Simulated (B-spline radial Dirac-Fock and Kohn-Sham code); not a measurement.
# Run log: Db³⁺

ΔSCF core binding energies without Breit or QED terms, calculated with a radial atomic solver. Keys: rel is the Hamiltonian (dirac, or spin-free x2c and nr, where L3 and M5 stand for the whole 2p and 3d shells), method is hf or an exchange,correlation pair (spin-unpolarised, also for the hole states), nuc the nuclear model, radius_factor scales its radius, rmax is the box in bohr, h the logarithmic mesh step, order the B-spline order, points the quadrature points per cell, c_factor scales the speed of light, and damp, ndamp, maxit and tol steer the iteration. The run stops when the commutator error falls below 10·tol·max(1, Z/10), or the numerical noise floor, and the energy has settled to about 1e-8 Ha; the virial ratio is −V/T.

Input (task.json):

```json
{"items": [{"Z": 105, "q": 3, "cfg": [[1, 0, 2], [2, 0, 2], [2, 1, 6], [3, 0, 2], [3, 1, 6], [3, 2, 10], [4, 0, 2], [4, 1, 6], [4, 2, 10], [4, 3, 14], [5, 0, 2], [5, 1, 6], [5, 2, 10], [5, 3, 14], [6, 0, 2], [6, 1, 6], [6, 2, 2]], "A": 268, "rrms": 5.9599, "do": "settings", "holes": ["K", "L3", "M5"],
  "settings": [{"rel": "dirac", "method": "hf", "nuc": "gauss", "radius_factor": 2.0, "rmax": 45.0, "h": 0.3, "order": 8, "points": 10, "c_factor": 1.0, "maxit": 60, "damp": 0.0, "ndamp": 3, "tol": 1e-08}]}]}
```

Command: `python xray2_run.py task.json out`

Ground-state iterations:

```
iter   energy (Ha)        error
   1   -39593.21777009  6.49e+00
   2   -39598.27775135  3.56e-01
   3   -39598.56329679  1.12e-01
   4   -39598.59233343  4.61e-02
   5   -39598.59515358  2.49e-02
   6   -39598.60083433  5.66e-03
   7   -39598.60129330  7.49e-05
   8   -39598.60129336  5.50e-06
   9   -39598.60129336  7.62e-07
```

The ground state converged in 9 iterations, with total energy -39598.60129 Ha, virial ratio 1.75813 and highest orbital energy -31.37 eV. ΔSCF binding energies: K (1s) 160954.2 eV, L3 (2p3/2) 23523.1 eV, M5 (3d5/2) 5200.0 eV.
